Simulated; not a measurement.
C2H4O2 ··· C4H10

The pair of C2H4O2 (SMILES CC(=O)O, atoms 1–8) and C4H10 (SMILES CC(C)C, atoms 9–22), both closed shells, in one local arrangement (a lower one may exist), relaxed at PBE0-D4/def2-TZVP:

```csv
atom,x (Å),y (Å),z (Å)
C1,0.1091,-0.5684,-3.9021
C2,0.2122,0.1036,-2.5702
O3,1.2299,0.3066,-1.9646
O4,-0.9942,0.4679,-2.1036
H5,-0.5143,-1.4606,-3.8166
H6,-0.3769,0.0990,-4.6162
H7,1.1013,-0.8373,-4.2541
H8,-0.8501,0.8879,-1.2420
C9,1.3809,-0.3850,1.6926
C10,-0.0957,-0.1430,1.4199
C11,-0.3536,1.3297,1.1313
C12,-0.9623,-0.6299,2.5715
H13,1.5783,-1.4414,1.8921
H14,1.9902,-0.0815,0.8385
H15,1.7102,0.1855,2.5674
H16,-0.3664,-0.7211,0.5269
H17,-0.1379,1.9403,2.0138
H18,-1.4012,1.5139,0.8674
H19,0.2929,1.6948,0.3269
H20,-2.0254,-0.4765,2.3670
H21,-0.7195,-0.0893,3.4921
H22,-0.8072,-1.6949,2.7620
```

Computed with an electronic-structure code (basis: def2-TZVPPD, with def2-QZVPPD for the basis limit); correlated methods freeze the cores. B3LYP uses VWN-RPA correlation. Extrapolation: Hartree–Fock as exp(−7.88 √X), correlation as X^−2.97. Interaction energies count from these two fragments, frozen as in the pair, with the counterpoise correction; negative means bound.

Question: What is the interaction energy by CCSD(T) at an estimated basis limit (MP2 extrapolated from triple and quadruple zeta, plus CCSD(T) − MP2 in triple zeta)? (Judge from chemistry; the value comes from the calculation.)

Answer: Computed: -11.4 kJ/mol. Hartree–Fock alone gives 3.1 kJ/mol at the basis limit, so without correlation the pair would not bind at this distance. It counts from the two fragments frozen as in the pair.

The same quantity by other methods in triple zeta, and each one's difference from that estimate:
```tsv
method	E_int (kJ/mol)	difference
PBE-D4	-11.2	0.1
revPBE-D4	-8.3	3.1
BLYP-D4	-8.5	2.8
r2SCAN-D4	-11.9	-0.6
B97M-V	-11.4	-0.1
PBE0-D4	-11.0	0.4
B3LYP-D4	-9.9	1.5
HSE06-D4	-10.8	0.5
wB97X-V	-11.4	0.0
wB97M-V	-11.3	0.0
B2PLYP	-4.2	7.2
HF	3.1	14.5
MP2	-10.0	1.4
CCSD	-7.9	3.5
CCSD(T)	-10.1	1.3
```
Differences are method less estimate.

Question: Which atoms make the shortest contact between the fragments?

Answer: H8 and H19, 2.10 Å apart.

Basis-set superposition shift (counterpoise-corrected less uncorrected): CCSD(T) 3.8; MP2 3.8; HF 0.3; PBE0-D4 0.3; wB97M-V 0.3 kJ/mol.

The T1 diagnostic stays at or below 0.015.

For scale, one of the runs: CCSD(T)/def2-TZVPPD, 540 basis functions (an equivalent command: `dft run in.yaml --threads 6 --backend cuda`). Hardware: 6 CPU threads and a share of one NVIDIA H100, shared host. Wall time 43 s; peak host memory 3.3 GiB.
